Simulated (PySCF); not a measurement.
# Correlation energy of W⁷²⁺ (tungsten, charge +72)

1s2, closed-shell 1S. Computed with PySCF 2.14 in an uncontracted even-tempered set (17 s from 220 bohr⁻², ratio 2; 7 p from 330 bohr⁻², ratio 2.2; 4 d from 980 bohr⁻², ratio 2.2; 3 f from 1500 bohr⁻², ratio 2.2; 3 g from 2200 bohr⁻², ratio 2.2; 2 h from 3300 bohr⁻², ratio 2.2), with no relativity, point nucleus. Frozen: nothing; 2 electrons correlated; the 12 highest virtual orbitals of each spin left out.

With two correlated electrons CCSD is exact within the correlated space (frozen core and kept virtual orbitals).

```
level  correlation energy (mhartree)
 CCSD                         -45.89
```

Diagnostics: T1 = 3.7e-07, D1 = 0.0000, largest double amplitude 0.000.

**Question.** Is a single reference adequate?

**Answer.** Yes, within this model without spin-orbit coupling: T1 lies below 0.03 and no double amplitude reaches 0.07.

At this charge a non-relativistic calculation is a model, useful for the Z dependence of the correlation energy.
